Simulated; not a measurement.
The numbers below are computed, except where a source is named.
Species: the thallium ion Tl4+. Configuration: [Xe] 4f14 5d9. Code: a radial shooting solver on a logarithmic mesh with Libxc functionals. Model: Dirac Kohn-Sham, LDA (Slater exchange, Perdew-Zunger correlation), spin-unpolarised, spherical densities, finite nucleus; open shells are shared between the two j in proportion to 2j + 1; Fermi nuclear charge, rms radius 5.4759 fm.

Radial electron density D(r) = 4 pi r^2 rho(r):

```
   r/bohr * D(r) (the largest magnitude, 151, reaches the edge; | marks zero)
0.0009499 |   *
 0.001088 |    *
 0.001257 |     *
  0.00144 |      *
 0.001663 |        *
 0.001921 |          *
   0.0022 |            *
 0.002541 |              *
 0.002911 |                 *
 0.003362 |                    *
 0.003852 |                       *
 0.004449 |                           *
 0.005138 |                              *
 0.005886 |                                  *
 0.006798 |                                     *
 0.007788 |                                       *
 0.008995 |                                         *
  0.01031 |                                          *
   0.0119 |                                          *
  0.01374 |                                         *
  0.01575 |                                       *
  0.01819 |                                      *
  0.02083 |                                     *
  0.02406 |                                     *
  0.02757 |                                        *
  0.03184 |                                           *
  0.03677 |                                                *
  0.04212 |                                                    *
  0.04865 |                                                      *
  0.05574 |                                                     *
  0.06437 |                                                  *
  0.07375 |                                              *
  0.08517 |                                           *
  0.09836 |                                           *
   0.1127 |                                               *
   0.1301 |                                                  *
   0.1491 |                                                  *
   0.1722 |                                             *
   0.1973 |                                     *
   0.2278 |                              *
   0.2631 |                            *
   0.3015 |                               *
   0.3482 |                                 *
   0.3989 |                                *
   0.4606 |                          *
   0.5278 |                   *
   0.6095 |             *
   0.7039 |          *
   0.8064 |        *
   0.9314 |       *
    1.067 |      *
    1.232 |    *
    1.412 |   *
     1.63 | *
    1.883 |*
    2.157 |*
    2.491 *
    2.854 *
    3.297 *
    3.777 *
    4.362 *
```

D(r) has 4 maxima, at r = 0.0110, 0.0502, 0.140, 0.359 bohr, and minima at 0.0217, 0.0894, 0.255 bohr, inside which lie 2.04, 11.02, 30.02 electrons.

Run time: the calculation behind this needed 0.15 s on one thread (processor not recorded).
